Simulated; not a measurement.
Calculated with an electronic-structure code (gas phase, PBE0-D4/def2-TZVP geometries, no zero-point term in ΔE). CCSD(T)/CBS is the MP2 limit (def2-TZVPP, def2-QZVPP) plus CCSD(T) − MP2 in def2-TZVPP, frozen cores. Functionals use def2-TZVPP. For Ge outer-core shells are correlated without core-valence functions, which leaves a few kJ/mol of doubt a bond. Scalar relativity is left out up to krypton. One conformer a species, not always the lowest.

Consider the ligand exchange at the Al–C bond: `[AlH2][CH]([AlH2])[GeH3]` + `CCN` → `CC[NH][AlH2]` + `[AlH2][CH2][GeH3]`.

| level | ΔE (kcal/mol) | difference from CCSD(T)/CBS |
| --- | --- | --- |
| BLYP-D4 | -18.0 | -2.7 |
| PBE0-D4 | -14.8 | 0.5 |
| r2SCANh-D4 | -15.7 | -0.4 |
| B2PLYP | -17.6 | -2.3 |
| BLYP | -18.9 | -3.6 |
| r2SCANh | -15.9 | -0.6 |
| HF/def2-SVP | -18.0 | -2.7 |
| MP2/def2-TZVPP | -16.0 | -0.7 |
| HF/CBS(def2) | -18.0 | -2.7 |
| CCSD/CBS(def2) | -15.8 | -0.5 |
| CCSD(T)/CBS | -15.3 | 0 |

Largest T1 diagnostic among the species: 0.011.

Leaving LDA and LC-ωPBE aside and taking each functional with its dispersion term where it has one, the values, not all of them listed here, spread over 3.4 kcal/mol, from CAM-B3LYP-D4 to HSE06-D4. At CCSD(T), def2-SVP lies −1.6 kcal/mol from the extrapolated value and def2-TZVPP −0.5 kcal/mol. The D4 term adds +0.9 kcal/mol with B3LYP and +0.5 kcal/mol with PBE0; it sums over pairs of atoms, weighted by their polarisabilities, and B3LYP, whose exchange is more repulsive, gets the larger term.

B3LYP here is the variant with VWN-RPA as its local correlation; programs differ in this.

CCSD(T)/CBS has its own doubt, a few kJ/mol and more with outer-core shells, so smaller differences from it don't rank the levels.

Wall-clock times of runs on species here (10 to 12 atoms): BLYP-D4/def2-TZVPP single point (4 runs), 0.95 to 3.1 s each; CAM-B3LYP-D4/def2-TZVPP single point (4 runs), 1.4 to 6 s each; PBE0-D4/def2-TZVP relaxation (4 runs), 7.5 to 39 s each; PBE0-D4/def2-TZVP vibrational analysis (4 runs), 47 s to 3.7 min each. They ran on 2 to 4 threads of AMD EPYC 9R45 or Arm Neoverse V1 (where recorded). Some hosts were shared, so the times are rough. The program was a development build.
